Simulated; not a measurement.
One change: `OB(Cl)CF` becomes `OBCF`.

PBE0-D4/def2-TZVP geometries, multiplicity 1. Each molecule was computed in one conformer, which needn't be the lowest.

| property | `OB(Cl)CF` |
| --- | --- |
| HOMO energy (PBE0/def2-TZVPP) / eV | -8.86 |
| ideal-gas entropy at 298 K and 1 bar (rigid rotor, harmonic PBE0-D4/def2-TZVP) / J/(mol·K) | 324 |
| size of the dipole moment (ωB97M-V/def2-TZVPP) / D | 3.44 |
| HOMO–LUMO gap (PBE/def2-TZVPP) / eV | 6.10 |
| size of the dipole moment (B3LYP/def2-TZVPP) / D | 3.42 |
| LUMO energy (B3LYP/def2-TZVPP) / eV | -0.46 |

Problem. Give the same properties after the change, and the shifts. (An estimate is asked.)

Solution. Computed: 
```
                                                                                  property  `OBCF`  shift
                                                        HOMO energy (PBE0/def2-TZVPP) / eV   -8.60   0.26
ideal-gas entropy at 298 K and 1 bar (rigid rotor, harmonic PBE0-D4/def2-TZVP) / J/(mol·K)     293    -31
                                        size of the dipole moment (ωB97M-V/def2-TZVPP) / D    2.48  -0.96
                                                       HOMO–LUMO gap (PBE/def2-TZVPP) / eV    5.68  -0.42
                                          size of the dipole moment (B3LYP/def2-TZVPP) / D    2.47  -0.95
                                                       LUMO energy (B3LYP/def2-TZVPP) / eV   -0.57  -0.11
```

With PBE0 the HOMO rises by 0.26 eV and the LUMO falls by 0.08 eV, so the gap narrows by about 0.34 eV. PBE moves the HOMO by 0.34 eV and ωB97M-V by 0.20 eV. Dipoles are sizes alone; their direction can turn.

B3LYP here is the variant with VWN-RPA as its local correlation; programs differ in this.

Positive LUMOs are unbound, so they and the gaps depend on the basis.

Wall-clock times of runs on species here (8 atoms): PBE0-D4/def2-TZVPP single point (2 runs), 2.3 to 3 s each; B97M-V/def2-TZVPP single point (2 runs), 8.5 to 10 s each; wB97M-V/def2-TZVPP single point (2 runs), 8.5 to 12 s each; PBE0-D4/def2-TZVP relaxation (2 runs), 21 to 34 s each; PBE0-D4/def2-TZVP vibrational analysis (2 runs), 84 s to 2 min each. They ran on 2 threads of Arm Neoverse V1 or Arm Neoverse V2. The hosts were shared, so the times are rough. The program was a development build.
